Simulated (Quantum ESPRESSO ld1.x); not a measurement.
All-electron atom: Cf in [Rn] 5f9.5 6d0.5 7s2 (fractional occupations, a model configuration). Calculated with ld1.x of Quantum ESPRESSO 7.5: scalar-relativistic Kohn-Sham, LDA (Slater exchange, Perdew-Wang correlation), spin-polarised, spherical densities, point nucleus; open shells are filled with parallel spins first.

Radial electron density D(r) = 4 pi r^2 rho(r):

r (bohr)  D(r) (e/bohr)    spin D(r)
0.001872          63.33  -0.00000100
0.002577          85.82  -0.00000260
0.003549          110.3  -0.00000680
0.004927          132.4   -0.0000176
0.006785          144.1   -0.0000433
0.00942           141.1    -0.000103
0.01297           129.1    -0.000220
0.01801           128.6    -0.000425
0.0248            157.1    -0.000673
0.03415           192.5    -0.000559
0.04741           185.2      0.00315
0.06529           156.2       0.0289
0.09063           178.4        0.153
0.1248            182.0        0.515
0.1719            126.6         1.08
0.2386            137.3         1.13
0.3286            116.6        0.235
0.4561            55.97        0.396
0.6282            47.64         2.98
0.865             32.43         4.66
1.201             17.68         3.43
1.654             9.076         1.52
2.296             3.189        0.502
3.161             1.218        0.189
4.389            0.5455       0.0634
6.044            0.1519       0.0149
8.323           0.01834      0.00270
11.55         0.0008013     0.000297

D(r) has 4 maxima, at r = 0.00747, 0.0385, 0.109, 0.265 bohr, and minima at 0.0156, 0.0680, 0.189 bohr, inside which lie 1.82, 10.73, 30.15 electrons.

The calculation behind this took 1.2 s of wall time on one thread (processor not recorded).
